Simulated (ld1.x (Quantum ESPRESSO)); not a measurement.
# C (Z = 6) PAW: all-electron and pseudo phase curves

```
Element                 : C
Generator               : ld1.x (Quantum ESPRESSO) 7.5
Type                    : PAW
Functional              : LDA (PZ)
Relativity              : fully relativistic
Frozen core             : [He]
Valence charge          : 4
Reference configuration : 2s2 2p2
Partial waves           : 2s (bound): rcut 1.20, rcutus 1.30 bohr; 2s channel at 2.95 Ry: rcut 1.20, rcutus 1.30 bohr; 2p (bound): rcut 2.35, rcutus 2.50 bohr; 2p channel at 1.95 Ry: rcut 2.35, rcutus 2.50 bohr; 3d channel at 0.4 Ry: rcut 2.05, rcutus 2.20 bohr; 3d channel at 2.45 Ry: rcut 2.05, rcutus 2.20 bohr
Local potential         : all-electron potential smoothed inside 1.50 bohr (lloc = -1)
Core correction         : a·sin(br)/r model core, default radius (ld1.x builds one for every PAW set, though the input has nlcc=.false.)
Augmentation charge     : BESSEL, radius 0.95 bohr
```

Open shells are filled in proportion to 2j + 1 (rel_dist='average').

The phase is arctan(r·u′/u) with u = r·R(r), unwrapped; energies in Ry, scanned from -3 to 5 Ry. A pole is an energy at which the radial function vanishes at the test radius. The pseudo phase is shifted by a multiple of π to meet the all-electron one at the reference energy, and phase errors are pseudo minus all-electron; the curves can meet again beyond the range given. Levels narrower than the energy grid can be missing from the lists of poles.

**Question.** For each channel, where are the poles, and over which energies does the pseudopotential scatter like the atom?

**Answer.**

| channel | radius (bohr) | reference energy (Ry) | poles, all-electron | poles, pseudo | unbroken range about the reference energy with phases within 0.05 rad | phase error 1 Ry above the reference energy (rad) |
| --- | --- | --- | --- | --- | --- | --- |
| s | 2.69 | -1.00 | -0.70, 4.44 | -0.70, 4.44 | the whole range | -0.000 |
| p1/2 | 2.69 | -0.40 | -0.04, 4.26 | -0.05, 4.08 | the whole range | -0.003 |
| p3/2 | 2.69 | -0.40 | -0.04, 4.26 | -0.05, 4.08 | the whole range | -0.003 |
| d3/2 | 2.69 | 0.40 | 2.94 | 2.94 | the whole range | +0.000 |
| d5/2 | 2.69 | 0.40 | 2.94 | 2.94 | the whole range | +0.000 |

The ghost test of this file was not conclusive.

Phases in the p3/2 channel:

```json
{"E (Ry)": "-3.00", "all-electron": "1.346", "pseudo": "1.345"}
{"E (Ry)": "-2.76", "all-electron": "1.335", "pseudo": "1.333"}
{"E (Ry)": "-2.52", "all-electron": "1.321", "pseudo": "1.320"}
{"E (Ry)": "-2.28", "all-electron": "1.306", "pseudo": "1.304"}
{"E (Ry)": "-2.04", "all-electron": "1.286", "pseudo": "1.285"}
{"E (Ry)": "-1.80", "all-electron": "1.262", "pseudo": "1.260"}
{"E (Ry)": "-1.56", "all-electron": "1.228", "pseudo": "1.226"}
{"E (Ry)": "-1.32", "all-electron": "1.179", "pseudo": "1.177"}
{"E (Ry)": "-1.08", "all-electron": "1.096", "pseudo": "1.094"}
{"E (Ry)": "-0.84", "all-electron": "0.918", "pseudo": "0.915"}
{"E (Ry)": "-0.60", "all-electron": "0.299", "pseudo": "0.296"}
{"E (Ry)": "-0.36", "all-electron": "-1.077", "pseudo": "-1.077"}
{"E (Ry)": "-0.12", "all-electron": "-1.509", "pseudo": "-1.510"}
{"E (Ry)": "0.12", "all-electron": "-1.665", "pseudo": "-1.667"}
{"E (Ry)": "0.36", "all-electron": "-1.762", "pseudo": "-1.764"}
{"E (Ry)": "0.60", "all-electron": "-1.845", "pseudo": "-1.848"}
{"E (Ry)": "0.84", "all-electron": "-1.937", "pseudo": "-1.941"}
{"E (Ry)": "1.08", "all-electron": "-2.061", "pseudo": "-2.065"}
{"E (Ry)": "1.32", "all-electron": "-2.257", "pseudo": "-2.261"}
{"E (Ry)": "1.56", "all-electron": "-2.615", "pseudo": "-2.618"}
{"E (Ry)": "1.80", "all-electron": "-3.225", "pseudo": "-3.225"}
{"E (Ry)": "2.04", "all-electron": "-3.821", "pseudo": "-3.822"}
{"E (Ry)": "2.28", "all-electron": "-4.163", "pseudo": "-4.165"}
{"E (Ry)": "2.52", "all-electron": "-4.346", "pseudo": "-4.349"}
{"E (Ry)": "2.76", "all-electron": "-4.455", "pseudo": "-4.461"}
{"E (Ry)": "3.00", "all-electron": "-4.528", "pseudo": "-4.535"}
{"E (Ry)": "3.24", "all-electron": "-4.581", "pseudo": "-4.589"}
{"E (Ry)": "3.48", "all-electron": "-4.621", "pseudo": "-4.632"}
{"E (Ry)": "3.72", "all-electron": "-4.654", "pseudo": "-4.667"}
{"E (Ry)": "3.96", "all-electron": "-4.682", "pseudo": "-4.698"}
{"E (Ry)": "4.20", "all-electron": "-4.706", "pseudo": "-4.726"}
{"E (Ry)": "4.44", "all-electron": "-4.729", "pseudo": "-4.753"}
{"E (Ry)": "4.68", "all-electron": "-4.750", "pseudo": "-4.782"}
{"E (Ry)": "4.92", "all-electron": "-4.771", "pseudo": "-4.812"}
```

Timing: the run behind this took 2 s of wall time on one thread (processor not recorded).
